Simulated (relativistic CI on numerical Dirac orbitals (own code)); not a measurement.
**Sensitivity of the levels of Ts⁴⁺ to α and to the nuclear radius**

Computed by Dirac-Coulomb-Breit CI, orbitals from a KLI potential per configuration, valence Slater integrals scaled by 0.85, P86 correlation energy added to each configuration, derivatives by finite differences, QED left out (own radial code, finite nucleus).

Configuration list (outside the closed core [Rn] 5f14 6d10): 7s2 7p, 7s2 7d, 7s 7p2, 7s2 8s, 7s2 7f, 7s2 6f, 7p3, 7s2 8p. Levels of other configurations are missing.

With x = (α/α₀)² − 1 an excitation energy changes as ω = ω₀ + qx; K = 2q/ω₀ is the relative enhancement. Terms are leading LS components, so labels can repeat. The field-shift factor is F = δν/δ⟨r²⟩ for the transition from the lowest level.

Lowest level 7s2 7p 2P°_1/2.

```
         Level  ω₀ (cm⁻¹)  q (cm⁻¹)     K  F (GHz/fm²)
7s2 7p 2P°_3/2      96545    214500  4.44         -659
 7s 7p2 4P_1/2     109102     83630  1.53        -2340
 7s 7p2 4P_3/2     186332    282700  3.03        -2910
 7s2 8s 2S_1/2     196392    140900  1.43          148
 7s 7p2 2D_5/2     196607    275900  2.81        -2530
 7s2 7d 2D_3/2     205573    250900  2.44        -1560
 7s 7p2 2P_1/2     214544    265700  2.48        -2630
 7s2 7d 2D_3/2     216010    232300  2.15        -1740
 7s2 7d 2D_5/2     220173    229000  2.08         -883
7s2 6f 2F°_5/2     222340    226300  2.04         -489
7s2 6f 2F°_7/2     222471    224800  2.02         -475
7s2 8p 2P°_1/2     231573    148300  1.28         -192
7s2 8p 2P°_3/2     257933    199200  1.54         -353
 7s 7p2 4P_5/2     293215    495700  3.38        -3550
7s2 7f 2F°_5/2     303956    205900  1.35         -343
7s2 7f 2F°_7/2     304436    205800  1.35         -339
 7s 7p2 2P_3/2     312728    478100  3.06        -3350
 7s 7p2 2S_1/2     313103    490900  3.14        -3490
   7p3 2P°_3/2     331221    355000  2.14        -5170
```

At this charge configurations can still be misplaced by up to about 7 % of their energy. Levels and lines within the n = 5 or 6 shells can be off by up to 10 % or somewhat more, and those that change n by about 2 %, since core polarisation is missing.
